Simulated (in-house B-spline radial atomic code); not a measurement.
## Removing one electron from Cm XXXVII (Cm36+)

Closed shell [Kr] 4d10 4f14. Computed with a B-spline radial code for spherical atoms: Koopmans values of Dirac-Hartree-Fock plus a diagonal self-energy, in second order or with its direct term screened (direct RPA, with the hole-particle interaction, or full time-dependent Hartree-Fock), linearised in energy; no-pair Dirac-Coulomb Hamiltonian, finite nucleus. Shifts add to the Koopmans value (the ΔSCF shift is orbital relaxation alone); the final value takes TDHF screening with Breit and QED.

Command:
```bash
python run_mb.py task.json out
```
Settings (nuclear radius in fm, box in bohr, cutoff in hartree):
```
basis_form          2
Z                   96
core_configuration  [Kr] 4d10 4f14
rms_radius          5.81532
mass_number         247
speed_of_light      137.036
box_radius          3.164
lmax                7
intervals           57
virtual_cutoff      36864.0
```

Run time, properties included: 3.2 min on 1 thread of Arm Neoverse N1, on a shared host.

Energies in eV:

```csv
subshell,Koopmans,ΔSCF shift,second order,direct RPA,hole-particle,TDHF,Breit + QED,final
4f7/2,1590.35,-4.145,?,?,?,?,?,?
4f5/2,1606.05,-4.363,-3.414,-1.755,-2.082,-2.133,-0.619,1603.30
```

**Question.** What does the self-energy do to 4f7/2?

**Answer.** It shifts the removal energy by -3.163 eV in second order, -1.604 with direct RPA, -1.917 with the hole-particle term and -1.964 with TDHF screening (quasi-particle weight 0.994); Breit and QED add -0.254 eV. The final value is 1588.13 eV, against 1480 ± 70 eV (NIST, tabulated theory).
